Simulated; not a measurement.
Geometry (Å), basis def2-TZVP:
```xyz
3

Ba    -0.02507     0.01251     0.01655
Cl     1.84488     0.42453    -1.75229
Cl    -1.88245    -0.50011     1.75070
```

Output of a run of the program:

```
WARN dft: RAYON_NUM_THREADS=1 ignored (pool sized by the plan → 1); use --threads N
Functional definition: B3LYP
integrals: 0.04 GiB planned
813 factors; their error is unknown
mean field: 0.51 GiB planned
mean field evaluation 1: about -25745.9052 eV, gradient 6.2e0 eV
mean field evaluation 2: about -25745.9528 eV, gradient 5.2e0 eV
mean field evaluation 4: about -25746.0972 eV, gradient 3.2e-1 eV
mean field evaluation 8: about -25746.1612 eV, gradient 2.3e-3 eV
mean field evaluation 16: about -25746.1612 eV, gradient 8.7e-5 eV
mean field evaluation 32: about -25746.0206 eV, gradient 4.1e0 eV
mean field evaluation 64: about -25745.5108 eV, gradient 2.6e0 eV
mean field -25746.16121607 eV, -946.1539733155 hartree, gradient 1.0e-5 eV, S^2 0.750164; 8 other end points of the search recorded, 0 dependent functions left out
the calculation of the forces begins
reference -25746.16142219 eV, -946.1539808904 hartree; 23, 22 occupied and 91, 92 virtual orbitals, 813 factors
relax step   1: F+E_penalty+E_count = -25746.29113664 eV  Δ(F+E_penalty+E_count) = +0.000e0 eV  max|allowed force component| = 1.886e0 eV/Å  Δτ_max = 0.0000 Å  (210 SCF iters, accepted)
these checks for a lower state are left out or cut short: starts, cluster_reference, orbital_swaps, neighbouring_geometries, increment
integrals: 0.04 GiB planned
813 factors; their error is unknown
mean field: 0.51 GiB planned
mean field -25746.72239527 eV, -946.1745962710 hartree, gradient 1.5e-5 eV, S^2 0.750176; 0 other end points of the search recorded, 0 dependent functions left out
the calculation of the forces begins
reference -25746.72261476 eV, -946.1746043370 hartree; 23, 22 occupied and 91, 92 virtual orbitals, 813 factors
relax step   2: F+E_penalty+E_count = -25746.84946049 eV  Δ(F+E_penalty+E_count) = -5.583e-1 eV  max|allowed force component| = 4.086e-1 eV/Å  Δτ_max = 0.1951 Å  (38 SCF iters, accepted)
these checks for a lower state are left out or cut short: starts, cluster_reference, orbital_swaps, neighbouring_geometries, increment
integrals: 0.04 GiB planned
813 factors; their error is unknown
mean field: 0.50 GiB planned
mean field evaluation 96: about -25746.7645 eV, gradient 1.4e-5 eV
mean field -25746.76447409 eV, -946.1761426390 hartree, gradient 1.7e-5 eV, S^2 0.750178; 0 other end points of the search recorded, 0 dependent functions left out
the calculation of the forces begins
reference -25746.76469802 eV, -946.1761508685 hartree; 23, 22 occupied and 91, 92 virtual orbitals, 813 factors
relax step   3: F+E_penalty+E_count = -25746.89081620 eV  Δ(F+E_penalty+E_count) = -4.136e-2 eV  max|allowed force component| = 1.455e-1 eV/Å  Δτ_max = 0.0545 Å  (36 SCF iters, accepted)
these checks for a lower state are left out or cut short: starts, cluster_reference, orbital_swaps, neighbouring_geometries, increment
integrals: 0.04 GiB planned
813 factors; their error is unknown
mean field: 0.50 GiB planned
mean field -25746.77620688 eV, -946.1765738110 hartree, gradient 1.4e-5 eV, S^2 0.750173; 0 other end points of the search recorded, 0 dependent functions left out
the calculation of the forces begins
reference -25746.77643268 eV, -946.1765821090 hartree; 23, 22 occupied and 91, 92 virtual orbitals, 813 factors
relax step   4: F+E_penalty+E_count = -25746.90231678 eV  Δ(F+E_penalty+E_count) = -1.150e-2 eV  max|allowed force component| = 7.508e-2 eV/Å  Δτ_max = 0.0783 Å  (37 SCF iters, accepted)
these checks for a lower state are left out or cut short: starts, cluster_reference, orbital_swaps, neighbouring_geometries, increment
integrals: 0.04 GiB planned
813 factors; their error is unknown
mean field: 0.50 GiB planned
mean field -25746.80140647 eV, -946.1774998789 hartree, gradient 1.6e-5 eV, S^2 0.750149; 0 other end points of the search recorded, 0 dependent functions left out
the calculation of the forces begins
reference -25746.80163802 eV, -946.1775083884 hartree; 23, 22 occupied and 91, 92 virtual orbitals, 813 factors
relax step   5: F+E_penalty+E_count = -25746.92718626 eV  Δ(F+E_penalty+E_count) = -2.487e-2 eV  max|allowed force component| = 1.295e-1 eV/Å  Δτ_max = 0.2000 Å  (40 SCF iters, accepted)
these checks for a lower state are left out or cut short: starts, cluster_reference, orbital_swaps, neighbouring_geometries, increment
integrals: 0.04 GiB planned
813 factors; their error is unknown
mean field: 0.50 GiB planned
mean field -25746.84206426 eV, -946.1789940250 hartree, gradient 1.0e-5 eV, S^2 0.750120; 0 other end points of the search recorded, 0 dependent functions left out
the calculation of the forces begins
reference -25746.84230143 eV, -946.1790027411 hartree; 23, 22 occupied and 91, 92 virtual orbitals, 813 factors
relax step   6: F+E_penalty+E_count = -25746.96830787 eV  Δ(F+E_penalty+E_count) = -4.112e-2 eV  max|allowed force component| = 1.606e-1 eV/Å  Δτ_max = 0.2000 Å  (40 SCF iters, accepted)
these checks for a lower state are left out or cut short: starts, cluster_reference, orbital_swaps, neighbouring_geometries, increment
integrals: 0.04 GiB planned
813 factors; their error is unknown
mean field: 0.51 GiB planned
mean field evaluation 128: about -25746.8260 eV, gradient 9.9e-3 eV
mean field -25746.88834718 eV, -946.1806948910 hartree, gradient 2.0e-5 eV, S^2 0.750098; 0 other end points of the search recorded, 0 dependent functions left out
the calculation of the forces begins
reference -25746.88858682 eV, -946.1807036979 hartree; 23, 22 occupied and 91, 92 virtual orbitals, 813 factors
relax step   7: F+E_penalty+E_count = -25747.01585185 eV  Δ(F+E_penalty+E_count) = -4.754e-2 eV  max|allowed force component| = 1.179e-1 eV/Å  Δτ_max = 0.2000 Å  (39 SCF iters, accepted)
these checks for a lower state are left out or cut short: starts, cluster_reference, orbital_swaps, neighbouring_geometries, increment
integrals: 0.04 GiB planned
813 factors; their error is unknown
mean field: 0.51 GiB planned
mean field -25746.90335065 eV, -946.1812462585 hartree, gradient 1.5e-5 eV, S^2 0.750089; 0 other end points of the search recorded, 0 dependent functions left out
the calculation of the forces begins
reference -25746.90359404 eV, -946.1812552028 hartree; 23, 22 occupied and 91, 92 virtual orbitals, 813 factors
relax step   8: F+E_penalty+E_count = -25747.03284514 eV  Δ(F+E_penalty+E_count) = -1.699e-2 eV  max|allowed force component| = 1.739e-1 eV/Å  Δτ_max = 0.1975 Å  (38 SCF iters, accepted)
these checks for a lower state are left out or cut short: starts, cluster_reference, orbital_swaps, neighbouring_geometries, increment
integrals: 0.04 GiB planned
813 factors; their error is unknown
mean field: 0.51 GiB planned
mean field -25746.90817226 eV, -946.1814234495 hartree, gradient 1.2e-5 eV, S^2 0.750088; 0 other end points of the search recorded, 0 dependent functions left out
the calculation of the forces begins
reference -25746.90841480 eV, -946.1814323627 hartree; 23, 22 occupied and 91, 92 virtual orbitals, 813 factors
relax step   9: F+E_penalty+E_count = -25747.03809142 eV  Δ(F+E_penalty+E_count) = -5.246e-3 eV  max|allowed force component| = 1.608e-2 eV/Å  Δτ_max = 0.0298 Å  (34 SCF iters, accepted)
these checks for a lower state are left out or cut short: starts, cluster_reference, orbital_swaps, neighbouring_geometries, increment
integrals: 0.04 GiB planned
813 factors; their error is unknown
mean field: 0.51 GiB planned
mean field -25746.90824255 eV, -946.1814260325 hartree, gradient 1.9e-5 eV, S^2 0.750088; 0 other end points of the search recorded, 0 dependent functions left out
the calculation of the forces begins
reference -25746.90848516 eV, -946.1814349481 hartree; 23, 22 occupied and 91, 92 virtual orbitals, 813 factors
relax step  10: F+E_penalty+E_count = -25747.03813347 eV  Δ(F+E_penalty+E_count) = -4.205e-5 eV  max|allowed force component| = 7.950e-4 eV/Å  Δτ_max = 0.0026 Å  (36 SCF iters, accepted)
integrals: 0.04 GiB planned
813 factors; their error is unknown
mean field: 0.51 GiB planned
mean field evaluation 160: about -25746.8451 eV, gradient 5.7e-2 eV
mean field evaluation 192: about -25746.0753 eV, gradient 4.0e0 eV
mean field -25746.90824255 eV, -946.1814260325 hartree, gradient 1.8e-5 eV, S^2 0.750088; 6 other end points of the search recorded, 0 dependent functions left out
the calculation of the forces begins
reference -25746.90848516 eV, -946.1814349481 hartree; 23, 22 occupied and 91, 92 virtual orbitals, 813 factors
Total energy: -25747.03837608 eV, -946.1862083514 hartree
Atom 0 at    -0.039595     0.866207     0.219173 Å, force     0.000062     0.000795     0.000113 eV/Å
Atom 1 at     1.772734    -0.022203    -1.779017 Å, force     0.000246    -0.000299    -0.000311 eV/Å
Atom 2 at    -1.795779    -0.907074     1.574794 Å, force    -0.000309    -0.000496     0.000198 eV/Å
Dipole moment:    -0.001697     0.079667     0.019249 e Å
```

Problem. Write an input that produces this run.

Solution. One answer among several that fit: 
Input:
```yaml
crystal:
  periodic: [false, false, false]
  atoms:
    - {symbol: Ba, position_ang: [-0.02507490, 0.01250910, 0.01654695]}
    - {symbol: Cl, position_ang: [1.84488393, 0.42452587, -1.75229497]}
    - {symbol: Cl, position_ang: [-1.88244893, -0.50010500, 1.75069802]}
basis:
  gaussian:
    orbitals: def2-TZVP
hamiltonian:
  xc: b3lyp
  dispersion: d3bj
total_charge: -1
magnetization: {spin_polarized: true, initial_magnetization: 1}
relax: {f_tol: 0.002, max_steps: 150}
```
